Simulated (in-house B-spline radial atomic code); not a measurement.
Inner levels of radon as electrons are removed. A shift is the extra binding of the orbital against the neutral atom ([Xe] 4f14 5d10 6s2 6p6). The density at the nucleus is averaged over the nuclear charge. Computed with a B-spline radial code for spherical atoms: Dirac-Hartree-Fock, average of the configuration, finite nuclei.

```json
{"ion": "Rn15+", "configuration": "[Xe] 4f14 5d3", "shift of 2s1/2 (eV)": "297.54", "shift of 4f7/2 (eV)": "286.78", "shift of 4s1/2 (eV)": "287.95", "radius of 2s1/2 (bohr)": "0.062495", "radius of 4f7/2 (bohr)": "0.40327", "radius of 4s1/2 (bohr)": "0.35571", "Σ<r²> (bohr²)": "14.932", "change of density at nucleus (bohr⁻³)": "-58.61"}
{"ion": "Rn16+", "configuration": "[Xe] 4f14 5d2", "shift of 2s1/2 (eV)": "?", "shift of 4f7/2 (eV)": "?", "shift of 4s1/2 (eV)": "?", "radius of 2s1/2 (bohr)": "?", "radius of 4f7/2 (bohr)": "?", "radius of 4s1/2 (bohr)": "?", "Σ<r²> (bohr²)": "?", "change of density at nucleus (bohr⁻³)": "?"}
{"ion": "Rn17+", "configuration": "[Xe] 4f14 5d1", "shift of 2s1/2 (eV)": "360.36", "shift of 4f7/2 (eV)": "345.3", "shift of 4s1/2 (eV)": "347", "radius of 2s1/2 (bohr)": "0.062493", "radius of 4f7/2 (bohr)": "0.40133", "radius of 4s1/2 (bohr)": "0.35547", "Σ<r²> (bohr²)": "12.725", "change of density at nucleus (bohr⁻³)": "266.83"}
{"ion": "Rn18+", "configuration": "[Xe] 4f14", "shift of 2s1/2 (eV)": "392.98", "shift of 4f7/2 (eV)": "375.5", "shift of 4s1/2 (eV)": "377.5", "radius of 2s1/2 (bohr)": "0.062492", "radius of 4f7/2 (bohr)": "0.4003", "radius of 4s1/2 (bohr)": "0.35533", "Σ<r²> (bohr²)": "11.697", "change of density at nucleus (bohr⁻³)": "441.26"}
{"ion": "Rn19+", "configuration": "[Kr] 4d10 4f14 5s2 5p5", "shift of 2s1/2 (eV)": "429.33", "shift of 4f7/2 (eV)": "408.9", "shift of 4s1/2 (eV)": "411.04", "radius of 2s1/2 (bohr)": "0.06249", "radius of 4f7/2 (bohr)": "0.39897", "radius of 4s1/2 (bohr)": "0.35519", "Σ<r²> (bohr²)": "10.875", "change of density at nucleus (bohr⁻³)": "569.17"}
{"ion": "Rn20+", "configuration": "[Kr] 4d10 4f14 5s2 5p4", "shift of 2s1/2 (eV)": "?", "shift of 4f7/2 (eV)": "?", "shift of 4s1/2 (eV)": "?", "radius of 2s1/2 (bohr)": "?", "radius of 4f7/2 (bohr)": "?", "radius of 4s1/2 (bohr)": "?", "Σ<r²> (bohr²)": "?", "change of density at nucleus (bohr⁻³)": "?"}
{"ion": "Rn21+", "configuration": "[Kr] 4d10 4f14 5s2 5p3", "shift of 2s1/2 (eV)": "504.04", "shift of 4f7/2 (eV)": "477.21", "shift of 4s1/2 (eV)": "479.64", "radius of 2s1/2 (bohr)": "0.062486", "radius of 4f7/2 (bohr)": "0.39625", "radius of 4s1/2 (bohr)": "0.35487", "Σ<r²> (bohr²)": "9.3123", "change of density at nucleus (bohr⁻³)": "831.84"}
{"ion": "Rn22+", "configuration": "[Kr] 4d10 4f14 5s2 5p2", "shift of 2s1/2 (eV)": "542.39", "shift of 4f7/2 (eV)": "512.11", "shift of 4s1/2 (eV)": "514.69", "radius of 2s1/2 (bohr)": "0.062483", "radius of 4f7/2 (bohr)": "0.39488", "radius of 4s1/2 (bohr)": "0.3547", "Σ<r²> (bohr²)": "8.5679", "change of density at nucleus (bohr⁻³)": "966.47"}
{"ion": "Rn23+", "configuration": "[Kr] 4d10 4f14 5s2 5p1", "shift of 2s1/2 (eV)": "581.41", "shift of 4f7/2 (eV)": "547.5", "shift of 4s1/2 (eV)": "550.23", "radius of 2s1/2 (bohr)": "0.062481", "radius of 4f7/2 (bohr)": "0.39348", "radius of 4s1/2 (bohr)": "0.35452", "Σ<r²> (bohr²)": "7.8464", "change of density at nucleus (bohr⁻³)": "1103.24"}
```

Q: Fill in the row of Rn16+.

A: shift of 2s1/2 (eV): 328.54; shift of 4f7/2 (eV): 315.72; shift of 4s1/2 (eV): 317.15; radius of 2s1/2 (bohr): 0.062494; radius of 4f7/2 (bohr): 0.40233; radius of 4s1/2 (bohr): 0.35559; Σ<r²> (bohr²): 13.802; change of density at nucleus (bohr⁻³): 100.13.

Q: Fill in the row of Rn20+.

A: shift of 2s1/2 (eV): 466.35; shift of 4f7/2 (eV): 442.8; shift of 4s1/2 (eV): 445.09; radius of 2s1/2 (bohr): 0.062488; radius of 4f7/2 (bohr): 0.39762; radius of 4s1/2 (bohr): 0.35503; Σ<r²> (bohr²): 10.081; change of density at nucleus (bohr⁻³): 699.45.

Time and hardware: 10 timed runs behind this took 0.53 to 2 s of wall time each (median 1.1 s), on one thread (processor not recorded).
